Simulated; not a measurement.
A geometry optimisation was started from the structure below. Si2Br2, start arrangement: twisted.

```xyz
4

Si    -0.5428    -0.5428    -1.1100
Si    -0.5428    -0.5428     1.1100
Br     1.6285    -0.5428    -1.8954
Br    -0.5428     1.6285     1.8954
```
Charge 0, spin multiplicity 1.

Problem. What does the optimisation end at, by PBE0-D3(BJ)/def2-TZVP, restricted?

Solution. After 10 energy evaluations the energy has fallen by 29.4 kcal/mol and the atoms rearrange to a network that is three-dimensional, 5 bonds (2 Br with 2 neighbours, 2 Si with 3 neighbours). Against the start: Newly counted as bonds: Si1–Br4 (3.71 → 2.48 Å), Si2–Br3 (3.71 → 2.48 Å). The end point (C2v): minimum.

Final geometry:
```xyz
4

Si    -0.9928     0.0199    -0.9313
Si     0.0199    -0.9928     0.9313
Br     1.4359    -0.4630    -1.0324
Br    -0.4630     1.4359     1.0324
```

Bonds are judged by distance (1.2 times the sum of covalent radii, 1.32 for bridging hydrogen, 1.5 where pieces are held stiffly; atoms across a flat four-ring of two O, N, S or halogen bridges, and doubly bridged s-block atoms, are not joined).

The first relaxation and Hessian took around 2.6 core-minutes (rough).
